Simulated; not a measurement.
Reactions of `O=CC=CO`.

Computed with an electronic-structure code on PBE0-D4/def2-TZVP structures; ΔE is electronic, products minus reactants. CCSD(T)/CBS is the MP2 limit (def2-TZVPP, def2-QZVPP) plus CCSD(T) − MP2 in def2-TZVPP, frozen cores. This one scheme is used for every species, atoms too. Double bonds are as drawn, so ΔE can hold a change between cis and trans. Functionals use def2-TZVPP. Open shells (•) are unrestricted, without spin–orbit coupling. Spin–orbit coupling would lower the free atoms: a little for C, O. def2 core potentials past Kr. Bonds to I are less sure, by a few kJ/mol each and by 10 to 20 or more in all where they break to atoms, as the def2 sets lack core-valence functions. One conformer a species, not always the lowest.

```json
{"reaction": "`O=C/C=C\\O` + `[AlH3]` → `O=C/C=[CH]/[AlH2]` + H₂O", "CCSD(T)/CBS(def2) (kJ/mol)": "-31"}
{"reaction": "`O=C/C=C\\O` → 3 C• + 4 H• + 2 O•", "CCSD(T)/CBS(def2) (kJ/mol)": "3924"}
{"reaction": "`O=C/C=C\\O` + HI → `O/C=C\\I` + `C=O`", "CCSD(T)/CBS(def2) (kJ/mol)": "78"}
{"reaction": "`O=C/C=C\\O` + `[AlH3]` → `O/C=[CH]\\[AlH2]` + `C=O`", "CCSD(T)/CBS(def2) (kJ/mol)": "?"}
{"reaction": "`O=C/C=C\\O` + NH₃ → `N/C=C/C=O` + H₂O", "CCSD(T)/CBS(def2) (kJ/mol)": "1"}
```

Task: Fill in the missing values. (Best estimate.)

Result: Computed: `O=C/C=C\O` + `[AlH3]` → `O/C=[CH]\[AlH2]` + `C=O`: +17.6 kJ/mol.

Largest T1 diagnostic: 0.018, for `O=C/C=C\O`.

Wall times of runs on species here (2 to 10 atoms): PBE0-D4/def2-TZVPP single point (10 runs), 0.2 to 4.2 s each; PBE0-D4/def2-TZVP relaxation (10 runs), 0.8 to 38 s each; MP2/def2-QZVPP single point (5 runs), 17 to 31 s each; PBE0-D4/def2-TZVP vibrational analysis (10 runs), 0.8 s to 2.8 min each. They ran on 2 threads of various AMD EPYC and Arm Neoverse processors (where recorded). Some hosts were shared with other jobs. The program was a development build.
